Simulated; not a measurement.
Molecular dynamics of C2H8BNO

Input file:

```yaml
crystal:
  periodic: [false, false, false]
  atoms:
    - { symbol: B, position_ang: [-0.5998, -0.0093, -0.6232] }
    - { symbol: O, position_ang: [0.2251, -1.0274, 0.5341] }
    - { symbol: C, position_ang: [1.3922, -0.5807, 1.1598] }
    - { symbol: "N", position_ang: [-0.4013, -0.8873, -1.6071] }
    - { symbol: H, position_ang: [0.224, -1.5622, -0.6315] }
    - { symbol: C, position_ang: [-1.2008, 1.3591, -0.1612] }
    - { symbol: H, position_ang: [2.0691, -0.082, 0.4558] }
    - { symbol: H, position_ang: [1.138, 0.1225, 1.9586] }
    - { symbol: H, position_ang: [1.907, -1.4391, 1.6001] }
    - { symbol: H, position_ang: [-0.6908, -1.0054, -2.5601] }
    - { symbol: H, position_ang: [-1.3984, 2.0112, -1.0086] }
    - { symbol: H, position_ang: [-0.5256, 1.8825, 0.5117] }
    - { symbol: H, position_ang: [-2.1387, 1.218, 0.3715] }
magnetization:
  spin_polarized: true
basis:
  gaussian: { orbitals: "6-31G" }
hamiltonian:
  xc: b3lyp
md:
  timestep: 0.5
  n_steps: 114
  ensemble: nve
  temperature: 600.0
  initial_velocities: maxwell_boltzmann
  seed: 498774
```

Run as:

```bash
$ dft run input.yaml --threads 1 --pin off --max-ram 2048MiB --backend cpu --events-out ev --progress --plain --runs-dir out
```

It starts from a rough guess of a transition structure, not a stationary point.

Output, in part (one step line in 2, the closing report, with atoms numbered from 0):

```
md step     0: t =     0.00 fs  T =   600.0 K  F+E_penalty+E_count = -6416.13179906 eV  E_kin = 0.853116 eV  conserved = -6415.27868307 eV  (28 SCF iters)
md step     2: t =     1.00 fs  T =   543.9 K  F+E_penalty+E_count = -6416.05080436 eV  E_kin = 0.773329 eV  conserved = -6415.27747558 eV  (29 SCF iters)
md step     4: t =     2.00 fs  T =   473.4 K  F+E_penalty+E_count = -6415.94883865 eV  E_kin = 0.673141 eV  conserved = -6415.27569807 eV  (30 SCF iters)
md step     6: t =     3.00 fs  T =   457.5 K  F+E_penalty+E_count = -6415.92626954 eV  E_kin = 0.650542 eV  conserved = -6415.27572771 eV  (30 SCF iters)
md step     8: t =     4.00 fs  T =   499.6 K  F+E_penalty+E_count = -6415.98711765 eV  E_kin = 0.710375 eV  conserved = -6415.27674271 eV  (30 SCF iters)
md step    10: t =     5.00 fs  T =   562.7 K  F+E_penalty+E_count = -6416.07709536 eV  E_kin = 0.800150 eV  conserved = -6415.27694579 eV  (31 SCF iters)
md step    12: t =     6.00 fs  T =   637.5 K  F+E_penalty+E_count = -6416.18330250 eV  E_kin = 0.906390 eV  conserved = -6415.27691218 eV  (30 SCF iters)
md step    14: t =     7.00 fs  T =   727.4 K  F+E_penalty+E_count = -6416.31274693 eV  E_kin = 1.034299 eV  conserved = -6415.27844835 eV  (29 SCF iters)
md step    16: t =     8.00 fs  T =   807.0 K  F+E_penalty+E_count = -6416.42505276 eV  E_kin = 1.147398 eV  conserved = -6415.27765506 eV  (30 SCF iters)
md step    18: t =     9.00 fs  T =   949.1 K  F+E_penalty+E_count = -6416.62324099 eV  E_kin = 1.349495 eV  conserved = -6415.27374629 eV  (28 SCF iters)
md step    20: t =    10.00 fs  T =  1244.5 K  F+E_penalty+E_count = -6417.05127097 eV  E_kin = 1.769500 eV  conserved = -6415.28177082 eV  (30 SCF iters)
md step    22: t =    11.00 fs  T =  1438.0 K  F+E_penalty+E_count = -6417.32896381 eV  E_kin = 2.044605 eV  conserved = -6415.28435919 eV  (30 SCF iters)
md step    24: t =    12.00 fs  T =  1412.2 K  F+E_penalty+E_count = -6417.28737304 eV  E_kin = 2.007895 eV  conserved = -6415.27947773 eV  (30 SCF iters)
md step    26: t =    13.00 fs  T =  1338.9 K  F+E_penalty+E_count = -6417.17952147 eV  E_kin = 1.903712 eV  conserved = -6415.27580919 eV  (30 SCF iters)
md step    28: t =    14.00 fs  T =  1372.1 K  F+E_penalty+E_count = -6417.22677179 eV  E_kin = 1.950997 eV  conserved = -6415.27577487 eV  (30 SCF iters)
md step    30: t =    15.00 fs  T =  1520.7 K  F+E_penalty+E_count = -6417.44051735 eV  E_kin = 2.162226 eV  conserved = -6415.27829117 eV  (29 SCF iters)
md step    32: t =    16.00 fs  T =  1677.8 K  F+E_penalty+E_count = -6417.66798837 eV  E_kin = 2.385637 eV  conserved = -6415.28235126 eV  (28 SCF iters)
md step    34: t =    17.00 fs  T =  1675.2 K  F+E_penalty+E_count = -6417.66815590 eV  E_kin = 2.381871 eV  conserved = -6415.28628532 eV  (28 SCF iters)
md step    36: t =    18.00 fs  T =  1423.1 K  F+E_penalty+E_count = -6417.30227610 eV  E_kin = 2.023475 eV  conserved = -6415.27880155 eV  (28 SCF iters)
md step    38: t =    19.00 fs  T =  1244.9 K  F+E_penalty+E_count = -6417.04225685 eV  E_kin = 1.770123 eV  conserved = -6415.27213434 eV  (26 SCF iters)
md step    40: t =    20.00 fs  T =  1351.9 K  F+E_penalty+E_count = -6417.20499434 eV  E_kin = 1.922262 eV  conserved = -6415.28273230 eV  (27 SCF iters)
md step    42: t =    21.00 fs  T =  1404.1 K  F+E_penalty+E_count = -6417.27898855 eV  E_kin = 1.996452 eV  conserved = -6415.28253620 eV  (26 SCF iters)
md step    44: t =    22.00 fs  T =  1326.1 K  F+E_penalty+E_count = -6417.16442426 eV  E_kin = 1.885479 eV  conserved = -6415.27894557 eV  (25 SCF iters)
md step    46: t =    23.00 fs  T =  1243.4 K  F+E_penalty+E_count = -6417.04476163 eV  E_kin = 1.767919 eV  conserved = -6415.27684251 eV  (26 SCF iters)
md step    48: t =    24.00 fs  T =  1248.9 K  F+E_penalty+E_count = -6417.05202380 eV  E_kin = 1.775821 eV  conserved = -6415.27620249 eV  (26 SCF iters)
md step    50: t =    25.00 fs  T =  1361.2 K  F+E_penalty+E_count = -6417.21419918 eV  E_kin = 1.935443 eV  conserved = -6415.27875584 eV  (27 SCF iters)
md step    52: t =    26.00 fs  T =  1464.7 K  F+E_penalty+E_count = -6417.36710899 eV  E_kin = 2.082553 eV  conserved = -6415.28455620 eV  (31 SCF iters)
md step    54: t =    27.00 fs  T =  1353.3 K  F+E_penalty+E_count = -6417.20866117 eV  E_kin = 1.924252 eV  conserved = -6415.28440965 eV  (30 SCF iters)
md step    56: t =    28.00 fs  T =  1118.5 K  F+E_penalty+E_count = -6416.86158622 eV  E_kin = 1.590416 eV  conserved = -6415.27116997 eV  (31 SCF iters)
md step    58: t =    29.00 fs  T =  1171.8 K  F+E_penalty+E_count = -6416.94545465 eV  E_kin = 1.666193 eV  conserved = -6415.27926191 eV  (30 SCF iters)
md step    60: t =    30.00 fs  T =  1292.5 K  F+E_penalty+E_count = -6417.12155108 eV  E_kin = 1.837708 eV  conserved = -6415.28384345 eV  (31 SCF iters)
md step    62: t =    31.00 fs  T =  1251.8 K  F+E_penalty+E_count = -6417.05878855 eV  E_kin = 1.779871 eV  conserved = -6415.27891804 eV  (31 SCF iters)
md step    64: t =    32.00 fs  T =  1187.8 K  F+E_penalty+E_count = -6416.96548166 eV  E_kin = 1.688949 eV  conserved = -6415.27653246 eV  (30 SCF iters)
md step    66: t =    33.00 fs  T =  1204.2 K  F+E_penalty+E_count = -6416.98881099 eV  E_kin = 1.712202 eV  conserved = -6415.27660935 eV  (32 SCF iters)
md step    68: t =    34.00 fs  T =  1304.6 K  F+E_penalty+E_count = -6417.13275423 eV  E_kin = 1.854950 eV  conserved = -6415.27780421 eV  (32 SCF iters)
md step    70: t =    35.00 fs  T =  1431.8 K  F+E_penalty+E_count = -6417.31704420 eV  E_kin = 2.035757 eV  conserved = -6415.28128681 eV  (30 SCF iters)
md step    72: t =    36.00 fs  T =  1449.4 K  F+E_penalty+E_count = -6417.34532987 eV  E_kin = 2.060789 eV  conserved = -6415.28454079 eV  (31 SCF iters)
md step    74: t =    37.00 fs  T =  1310.7 K  F+E_penalty+E_count = -6417.13894873 eV  E_kin = 1.863572 eV  conserved = -6415.27537660 eV  (31 SCF iters)
md step    76: t =    38.00 fs  T =  1324.8 K  F+E_penalty+E_count = -6417.16147072 eV  E_kin = 1.883745 eV  conserved = -6415.27772567 eV  (28 SCF iters)
md step    78: t =    39.00 fs  T =  1413.0 K  F+E_penalty+E_count = -6417.29568973 eV  E_kin = 2.009134 eV  conserved = -6415.28655602 eV  (32 SCF iters)
md step    80: t =    40.00 fs  T =  1252.5 K  F+E_penalty+E_count = -6417.06228832 eV  E_kin = 1.780932 eV  conserved = -6415.28135594 eV  (32 SCF iters)
md step    82: t =    41.00 fs  T =   970.1 K  F+E_penalty+E_count = -6416.65570890 eV  E_kin = 1.379284 eV  conserved = -6415.27642477 eV  (32 SCF iters)
md step    84: t =    42.00 fs  T =   762.2 K  F+E_penalty+E_count = -6416.35888304 eV  E_kin = 1.083731 eV  conserved = -6415.27515241 eV  (33 SCF iters)
md step    86: t =    43.00 fs  T =   691.2 K  F+E_penalty+E_count = -6416.25897883 eV  E_kin = 0.982847 eV  conserved = -6415.27613152 eV  (32 SCF iters)
md step    88: t =    44.00 fs  T =   715.8 K  F+E_penalty+E_count = -6416.29675054 eV  E_kin = 1.017817 eV  conserved = -6415.27893371 eV  (32 SCF iters)
md step    90: t =    45.00 fs  T =   715.4 K  F+E_penalty+E_count = -6416.30080581 eV  E_kin = 1.017140 eV  conserved = -6415.28366565 eV  (33 SCF iters)
md step    92: t =    46.00 fs  T =   543.2 K  F+E_penalty+E_count = -6416.05401402 eV  E_kin = 0.772404 eV  conserved = -6415.28161051 eV  (33 SCF iters)
md step    94: t =    47.00 fs  T =   385.4 K  F+E_penalty+E_count = -6415.81667010 eV  E_kin = 0.548009 eV  conserved = -6415.26866061 eV  (30 SCF iters)
md step    96: t =    48.00 fs  T =   625.0 K  F+E_penalty+E_count = -6416.17077051 eV  E_kin = 0.888705 eV  conserved = -6415.28206595 eV  (33 SCF iters)
md step    98: t =    49.00 fs  T =   859.1 K  F+E_penalty+E_count = -6416.50729991 eV  E_kin = 1.221496 eV  conserved = -6415.28580366 eV  (33 SCF iters)
md step   100: t =    50.00 fs  T =   849.6 K  F+E_penalty+E_count = -6416.48722734 eV  E_kin = 1.207962 eV  conserved = -6415.27926530 eV  (34 SCF iters)
md step   102: t =    51.00 fs  T =   797.6 K  F+E_penalty+E_count = -6416.40993099 eV  E_kin = 1.134115 eV  conserved = -6415.27581627 eV  (34 SCF iters)
md step   104: t =    52.00 fs  T =   853.1 K  F+E_penalty+E_count = -6416.48843656 eV  E_kin = 1.213043 eV  conserved = -6415.27539318 eV  (33 SCF iters)
md step   106: t =    53.00 fs  T =  1041.2 K  F+E_penalty+E_count = -6416.75719279 eV  E_kin = 1.480468 eV  conserved = -6415.27672484 eV  (33 SCF iters)
md step   108: t =    54.00 fs  T =  1300.1 K  F+E_penalty+E_count = -6417.12902801 eV  E_kin = 1.848513 eV  conserved = -6415.28051545 eV  (32 SCF iters)
md step   110: t =    55.00 fs  T =  1464.9 K  F+E_penalty+E_count = -6417.36998622 eV  E_kin = 2.082837 eV  conserved = -6415.28714970 eV  (33 SCF iters)
md step   112: t =    56.00 fs  T =  1335.7 K  F+E_penalty+E_count = -6417.18211392 eV  E_kin = 1.899114 eV  conserved = -6415.28299975 eV  (32 SCF iters)
md step   114: t =    57.00 fs  T =  1181.5 K  F+E_penalty+E_count = -6416.94883580 eV  E_kin = 1.679910 eV  conserved = -6415.26892604 eV  (28 SCF iters)
Total energy: -6416.94904962 eV, -235.8185280094 hartree
Atom 0 at    -0.421251    -0.250250    -0.516748 Å, force     0.159343     3.700461     5.022373 eV/Å
Atom 1 at     0.224785    -0.415885     0.806693 Å, force     1.453686    -1.159629    -1.675304 eV/Å
Atom 2 at     1.622116    -0.942332     1.254329 Å, force    -2.027674     1.150998     1.178517 eV/Å
Atom 3 at    -0.497586    -0.739000    -1.768442 Å, force    -2.705192     4.361979     1.791232 eV/Å
Atom 4 at    -0.171525    -1.389212    -2.272554 Å, force     3.855211    -6.930591    -4.014857 eV/Å
Atom 5 at    -1.379737     1.098908    -0.354514 Å, force    -0.794984    -2.114623     0.968957 eV/Å
Atom 6 at     2.272914    -1.280009     0.467987 Å, force     0.195983     0.018244    -0.633908 eV/Å
Atom 7 at     2.055133    -0.083012     1.849282 Å, force    -0.279356    -0.821336    -0.917142 eV/Å
Atom 8 at     1.442668    -1.756273     1.979776 Å, force    -0.035078     0.142123    -0.411967 eV/Å
Atom 9 at    -1.092870    -0.195639    -2.354825 Å, force    -0.575912     0.598481    -0.271252 eV/Å
Atom 10 at    -1.537270     1.585494    -1.279905 Å, force     0.337078     1.121122    -1.346224 eV/Å
Atom 11 at    -1.155742     1.805502     0.454957 Å, force     0.139605    -0.293189    -0.231032 eV/Å
Atom 12 at    -2.407975     0.685359    -0.196353 Å, force     0.277291     0.225960     0.540606 eV/Å
Dipole moment:     0.280549    -0.318267    -0.456633 e Å
```

The run went to its last step. The conserved energy stayed within 0.78 meV per atom of its start (net change 0.75 meV per atom), so the integration is sound. The kinetic energy rose, since the run started high on the potential surface and went downhill. A run of 0.057 ps of so small a system gives no equilibrium averages. The orbitals were unrestricted but ended closed-shell. Limits of this set-up: no polarisation functions.

The planned step would form O2–H5 and break B1–O2, N4–H5. These pairs go: O2–H5 1.28 → 3.25 Å, B1–O2 1.75 → 1.48 Å, N4–H5 1.34 → 0.89 Å. In the last frame they stand as before the step (other bonds may differ from the relaxed reactants and products). It ends as one piece, C2H8BNO. Pairs count as bonded within 1.25 times the sum of covalent radii (0.12 Å more for H–H).

Last frame:

```xyz
13
Properties=species:S:1:pos:R:3
B -0.421 -0.250 -0.517
O 0.225 -0.416 0.807
C 1.622 -0.942 1.254
N -0.498 -0.739 -1.768
H -0.172 -1.389 -2.273
C -1.380 1.099 -0.354
H 2.273 -1.280 0.468
H 2.055 -0.083 1.849
H 1.443 -1.756 1.980
H -1.093 -0.196 -2.355
H -1.537 1.585 -1.280
H -1.156 1.806 0.455
H -2.408 0.685 -0.196
```

Time of the run: 11 min on 1 thread of Intel(R) Xeon(R) Platinum 8259CL CPU @ 2.50GHz (Skylake/Cascade Lake) (shared host), peak memory 0.2 GiB.
